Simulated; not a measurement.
The numbers below are computed, except where a source is named.
Task: The radium ion Ra4+, configuration [Hg] 6p4 (the NIST ground configuration). Level of theory: scalar-relativistic Kohn-Sham, PW91, spin-polarised, spherical densities, point nucleus; open shells are filled with parallel spins first (spin-orbit coupling, left out, can overturn this in heavy ions) (a radial shooting solver on a logarithmic mesh with Libxc functionals). Some entries of the table are withheld. Estimate them.

orbital,occ.,eigenvalue (hartree),r(max) (bohr),<r> (bohr)
1s up,1,-3832.587,0.008771,0.01455
1s down,1,-3832.584,0.008771,0.01455
2s up,1,-705.4767,0.05161,0.06116
2s down,1,-705.4755,0.05161,0.06116
2p up,3,-594.3545,0.04364,0.05639
2p down,3,-594.3525,0.04364,0.05639
3s up,1,-176.0409,0.1458,0.1578
3s down,1,-176.0393,0.1458,0.1578
3p up,3,-144.8402,0.1476,0.1611
3p down,3,-144.8384,0.1476,0.1611
3d up,5,-115.9821,0.1204,0.1463
3d down,5,-115.9804,0.1204,0.1463
4s up,1,-44.23564,0.3258,0.3437
4s down,1,-44.23294,0.3258,0.3437
4p up,3,-34.03156,0.3463,0.3687
4p down,3,-34.02871,0.3463,0.3687
4d up,5,-23.15789,0.3502,0.3842
4d down,5,-23.15475,0.3502,0.3842
4f up,7,-11.40556,0.3079,0.3876
4f down,7,-11.40218,0.3079,0.3876
5s up,1,-10.29227,0.6881,0.7309
5s down,1,-10.28496,0.6882,0.7309
5p up,3,-7.24328,0.7647,0.8247
5p down,3,-7.23587,0.7649,0.8243
5d up,5,-3.91331,0.8801,0.9921
5d down,5,-3.90020,0.8797,0.9885
6s up,1,-2.60410,1.501,1.624
6s down,1,-2.54812,1.492,1.616
6p up,3,-1.86632,(1),1.934
6p down,1,-1.80277,(2),1.939
5f up,0,-1.11766,1.326,(3)
6d up,0,-1.10109,2.340,2.604
5f down,0,-1.07236,1.295,(4)
6d down,0,-1.05135,2.374,2.657
7s up,0,-1.02794,3.208,3.313
7s down,0,-1.00107,3.243,3.339
7p up,0,-0.80381,3.808,3.866

Result: 
(1) 6p up r(max) (bohr): 1.773
(2) 6p down r(max) (bohr): 1.766
(3) 5f up <r> (bohr): 1.722
(4) 5f down <r> (bohr): 1.709

Cost: the run behind this needed 0.36 s on one thread of Arm Neoverse V2. The host was shared, so the time is rough.
